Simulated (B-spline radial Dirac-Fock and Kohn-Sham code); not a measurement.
**Photoemission from Fm at 8150 eV, detector at θ = 30°, φ = 0°**

System: atomic fermium, configuration 1s2 2s2 2p6 3s2 3p6 3d10 4s2 4p6 4d10 4f14 5s2 5p6 5d10 5f12 6s2 6p6 7s2. Calculated with a B-spline atomic structure program, using Dirac-Hartree-Slater photoionisation with a Latter tail; cross sections with all multipoles, angular parameters from the dipole term and its interference with E2. Thresholds are orbital energies of the model. For linearly polarised light dσ/dΩ = σ/(4π) [1 + β P₂(cos θ) + (δ + γ cos²θ) sin θ cos φ], with θ from the polarisation vector and φ the angle between the beam and the projection of the electron momentum on the plane normal to the polarisation. The dipole factor is 1 + βP₂ and the non-dipole term is the rest of the bracket. Open shells are filled statistically over j.

```csv
subshell,threshold (eV),σ (kb),β,γ,δ,dipole factor,non-dipole term,dσ/dΩ (kb/sr)
3s,7179.7,7.22,1.58,1.75,0.002,1.990,+0.658,1.52
3p1/2,6784.9,11.0,1.25,0.67,0.070,1.782,+0.286,1.81
3p3/2,5392.1,27.2,1.41,-0.01,0.018,1.884,+0.005,4.09
3d3/2,4760.3,30.9,1.18,0.03,0.100,1.739,+0.060,4.43
3d5/2,4491.5,39.6,1.23,0.24,0.089,1.771,+0.133,6.00
4s,1925.9,2.63,1.69,0.38,-0.009,2.056,+0.138,0.459
4p1/2,1739.4,3.54,1.68,0.02,-0.016,2.049,0.000,0.577
4p3/2,1359.2,7.45,1.70,-0.03,0.018,2.061,-0.003,1.22
4d3/2,1061.4,6.35,1.43,0.56,0.092,1.892,+0.254,1.08
4d5/2,993.5,8.15,1.33,0.70,0.087,1.831,+0.305,1.39
4f5/2,599.6,1.92,0.97,1.31,0.281,1.604,+0.630,0.341
4f7/2,580.6,2.30,0.92,1.34,0.288,1.576,+0.645,0.406
5s,445.9,0.775,1.71,0.21,-0.010,2.067,+0.075,0.132
5p1/2,367.9,0.966,1.71,0.02,-0.016,2.071,-0.001,0.159
5p3/2,268.7,1.92,1.74,0.01,0.020,2.086,+0.015,0.321
5d3/2,153.4,1.35,1.46,0.65,0.087,1.912,+0.286,0.237
5d5/2,138.6,1.71,1.34,0.77,0.085,1.834,+0.333,0.295
5f5/2,11.57,0.208,0.96,1.32,0.273,1.600,+0.632,0.0369
5f7/2,9.40,0.241,0.91,1.35,0.281,1.569,+0.647,0.0424
6s,64.30,0.159,1.71,0.18,-0.010,2.069,+0.062,0.0269
6p1/2,40.70,0.165,1.72,0.02,-0.016,2.076,0.000,0.0273
6p3/2,25.15,0.275,1.75,0.02,0.020,2.091,+0.019,0.0462
7s,5.63,0.0118,1.71,0.17,-0.010,2.070,+0.060,0.00201
```
